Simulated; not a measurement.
Someone proposes this structure and relaxes it. CH2B2, drawn as B1=CB1.

```xyz
5

B      0.7861    -0.1266     0.1436
C     -0.7847    -0.0595     0.0201
B     -0.2096     1.3293     0.0875
H      1.8660    -0.4497    -0.1921
H     -1.6579    -0.6935    -0.0591
```
Charge 0, spin multiplicity 1.

Calculation: PBE-D3(BJ)/def2-TZVP, restricted.

After 10 energy evaluations the energy has fallen by 103.6 kJ/mol and the intended bonds are there. The end point (Cs): minimum.

Final geometry:
```xyz
5

B      0.7960     0.1429    -0.0034
C     -0.8168     0.0603     0.0261
B     -0.2075     1.2821     0.1448
H      1.6651    -0.6587    -0.1116
H     -1.4369    -0.8266    -0.0558
```

Bonds are judged by distance (1.2 times the sum of covalent radii, 1.32 for bridging hydrogen, 1.5 where pieces are held stiffly; atoms across a flat four-ring of two O, N, S or halogen bridges, and doubly bridged s-block atoms, are not joined).
